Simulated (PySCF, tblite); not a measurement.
Isomers of C5H10NOS (doublet state), one GFN2-xTB conformer each. Single-point energies are computed at B3LYP/pcH-1 (PySCF, gas phase, no added dispersion term), electronic only. GFN2-xTB treats the open shell by occupation alone, and not every SCF solution was tested for stability.

```
               SMILES  GFN2-xTB relative energy (kJ/mol)
 C=C(C[NH])[S@](=O)CC                              116.7
C=C([CH]N)[S@@](=O)CC                                0.0
 C=C(CN)[S@](=O)[CH]C                              116.5
```

Conformers: `[CH2:1]=[C:2]([CH2:3][NH:4])[S@:5](=[O:6])[CH2:7][CH3:8]` (doublet state) with C1–C2–C3–N4 -178°, C2–C3–N4–H 116°, C1–C2–S5–O6 13°, C2–S5–C7–C8 159°; `[CH2:1]=[C:2]([CH:3][NH2:4])[S@@:5](=[O:6])[CH2:7][CH3:8]` (doublet state) with C1–C2–C3–N4 176°, C1–C2–S5–O6 156°, C2–S5–C7–C8 72°; `[CH2:1]=[C:2]([CH2:3][NH2:4])[S@:5](=[O:6])[CH:7][CH3:8]` (doublet state) with C1–C2–C3–N4 104°, C2–C3–N4–H -56° and 62°, C1–C2–S5–O6 -142°, C2–S5–C7–C8 -78°.

Question: What does B3LYP/pcH-1 give for the same structures?

Answer: 
| SMILES | B3LYP/pcH-1 E (Eh) | B3LYP/pcH-1 (kJ/mol) | GFN2-xTB (kJ/mol) | point group |
| --- | --- | --- | --- | --- |
| C=C([CH]N)[S@@](=O)CC | -724.65179 | 0.0 | 0.0 | C1 |
| C=C(CN)[S@](=O)[CH]C | -724.60955 | 110.9 | 116.5 | C1 |
| C=C(C[NH])[S@](=O)CC | -724.58705 | 170.0 | 116.7 | C1 |

Both levels put the same isomer lowest; measured from each level's own lowest isomer, the values differ by up to 53.3 kJ/mol (C=C(C[NH])[S@](=O)CC: 116.7 against 170.0). 

Question: What happens when harmonic zero-point energies from GFN2-xTB frequencies are added?

Answer: 
```json
{"SMILES": "C=C([CH]N)[S@@](=O)CC", "ZPE (kJ/mol)": "372.8", "electronic (kJ/mol)": "0.0", "with ZPE (kJ/mol)": "0.0"}
{"SMILES": "C=C(CN)[S@](=O)[CH]C", "ZPE (kJ/mol)": "370.2", "electronic (kJ/mol)": "110.9", "with ZPE (kJ/mol)": "108.3"}
{"SMILES": "C=C(C[NH])[S@](=O)CC", "ZPE (kJ/mol)": "371.6", "electronic (kJ/mol)": "170.0", "with ZPE (kJ/mol)": "168.8"}
```

The zero-point energies span 2.6 kJ/mol. The order is unchanged.

Wall times with 18 atoms in the input: PySCF (3 runs), 1.9 to 2 min each. They ran on one thread of Arm Neoverse V1 or Arm Neoverse V2. The hosts were shared, so the times are rough.
